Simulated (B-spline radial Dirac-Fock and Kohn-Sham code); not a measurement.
**Kohn-Sham estimates against Dirac-Fock for the levels of Md³⁺**

System: the Md³⁺ ion, 1s2 2s2 2p6 3s2 3p6 3d10 4s2 4p6 4d10 4f14 5s2 5p6 5d10 5f11 6s2 6p6 7s1 (not the ground configuration).

The density-functional columns are spherical, spin-unpolarised Dirac-Kohn-Sham results without Breit or QED terms: −ε is minus the orbital energy of the initial state and ΔSCF the difference of two total energies. The reference in the last column comes from relaxed Dirac-Fock hole states (ΔSCF) with Breit and QED corrections and a finite nucleus. All numbers are from a radial B-spline solver, in eV; a selection of levels is shown. For the 1s level of heavy atoms much of the gap between ΔSCF and the reference is the Breit and QED part, -1027.9 eV here; for other levels the error of the functional can be larger.

```tsv
level	PBE −ε	PBE ΔSCF	Dirac-Fock
K (1s)	145802.8	146713.1	145568.3
L1 (2s)	28279.4	28456.1	28444.5
L2 (2p1/2)	27406.1	27642.5	27485.2
L3 (2p3/2)	21248.0	21418.1	21402.8
M1 (3s)	7371.7	7424.8	7494.6
M2 (3p1/2)	6961.4	7019.8	7056.9
M3 (3p3/2)	5508.2	5555.9	5610.6
M4 (3d3/2)	4862.4	4920.7	4939.5
M5 (3d5/2)	4585.4	4640.4	4666.8
N1 (4s)	2002.7	2025.9	2077.9
N2 (4p1/2)	1810.3	1833.8	1874.2
N3 (4p3/2)	1414.0	1434.6	1476.5
N4 (4d3/2)	1110.4	1131.4	1157.7
N5 (4d5/2)	1040.4	1060.7	1087.4
O1 (5s)	490.9	503.0	522.7
O2 (5p1/2)	410.7	422.5	436.5
O3 (5p3/2)	307.0	317.9	334.3
O4 (5d3/2)	189.3	199.7	206.3
O5 (5d5/2)	173.9	184.1	190.9
O6,7 (5f)	42.43	51.04	48.43
P2 (6p1/2)	72.37	79.75	79.00
P3 (6p3/2)	54.77	61.38	60.44
Q1 (7s)	26.89	30.76	29.37
```

Values without a named source are computed, but for edge energies of neutral atoms, which are taken from tables.
